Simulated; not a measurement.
Species: Ra+. Configuration: [Rn] 7s0.5 7p0.5 (fractional occupations, a model configuration). Method: scalar-relativistic Kohn-Sham, PBEsol, spin-polarised, spherical densities, finite nucleus; open shells are filled with parallel spins first (spin-orbit coupling, left out, can overturn this in heavy ions); Fermi nuclear charge, rms radius 5.7211 fm; computed with a radial shooting solver on a logarithmic mesh with Libxc functionals.

X-ray form factor f0, the Fourier transform of the density (f0(0) = 87):

| sin(theta)/lambda (1/angstrom) | f0 (electrons) |
|---|---|
| 0.05 | 85.548 |
| 0.1 | 82.182 |
| 0.15 | 78.096 |
| 0.2 | 73.786 |
| 0.25 | 69.576 |
| 0.3 | 65.668 |
| 0.4 | 58.850 |
| 0.5 | 53.023 |
| 0.6 | 47.913 |
| 0.8 | 39.605 |
| 1 | 33.342 |
| 1.25 | 27.252 |
| 1.5 | 22.498 |
| 2 | 16.530 |

Cost: the run behind this needed 0.31 s (wall time) on one thread of Arm Neoverse V2. The host was shared with other jobs.
